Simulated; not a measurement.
Pa+, configuration [Rn] 5f(5/2: 2, 7/2: 0) 7s2. Method: Dirac Kohn-Sham, BLYP, spin-unpolarised, spherical densities, finite nucleus; Fermi nuclear charge, rms radius 5.6995 fm; computed with a radial shooting solver on a logarithmic mesh with Libxc functionals.

Unscreened Slater integrals over Kohn-Sham orbitals (cm^-1). Large and small components are both included. Empty in this configuration: 5f7/2.

| integral | value |
|---|---|
| F0(5f5/2,5f5/2) | 130690 |
| F2(5f5/2,5f5/2) | 63279 |
| F4(5f5/2,5f5/2) | 40641 |
| F0(5f5/2,7s1/2) | 65004 |
| G3(5f5/2,7s1/2) | 5538.0 |
| F0(5f5/2,6p3/2) | 111920 |
| F2(5f5/2,6p3/2) | 51502 |
| G2(5f5/2,6p3/2) | 37453 |
| G4(5f5/2,6p3/2) | 27020 |
| F0(5f5/2,6p1/2) | 121580 |
| G2(5f5/2,6p1/2) | 46679 |
| F0(5f5/2,5f7/2) | 128730 |
| F2(5f5/2,5f7/2) | 62190 |
| F4(5f5/2,5f7/2) | 39899 |
| G2(5f5/2,5f7/2) | 62132 |
| G4(5f5/2,5f7/2) | 39870 |
| G6(5f5/2,5f7/2) | 29009 |
| F0(7s1/2,7s1/2) | 52372 |
| F0(7s1/2,6p3/2) | 63345 |
| G1(7s1/2,6p3/2) | 7679.8 |
| F0(7s1/2,6p1/2) | 64410 |
| G1(7s1/2,6p1/2) | 4729.0 |
| F0(7s1/2,5f7/2) | 64761 |
| G3(7s1/2,5f7/2) | 5919.0 |
| F0(6p3/2,6p3/2) | 102750 |
| F2(6p3/2,6p3/2) | 56126 |
| F0(6p3/2,6p1/2) | 108870 |
| G2(6p3/2,6p1/2) | 56348 |
| F0(6p3/2,5f7/2) | 110770 |
| F2(6p3/2,5f7/2) | 51498 |
| G2(6p3/2,5f7/2) | 38257 |
| G4(6p3/2,5f7/2) | 27464 |
| F0(6p1/2,6p1/2) | 116770 |
| F0(6p1/2,5f7/2) | 120110 |
| G4(6p1/2,5f7/2) | 33300 |
| F0(5f7/2,5f7/2) | 126840 |
| F2(5f7/2,5f7/2) | 61186 |
| F4(5f7/2,5f7/2) | 39223 |
| F6(5f7/2,5f7/2) | 28525 |

Time and hardware: the calculation behind this took 0.21 s of wall time on one thread (processor not recorded).
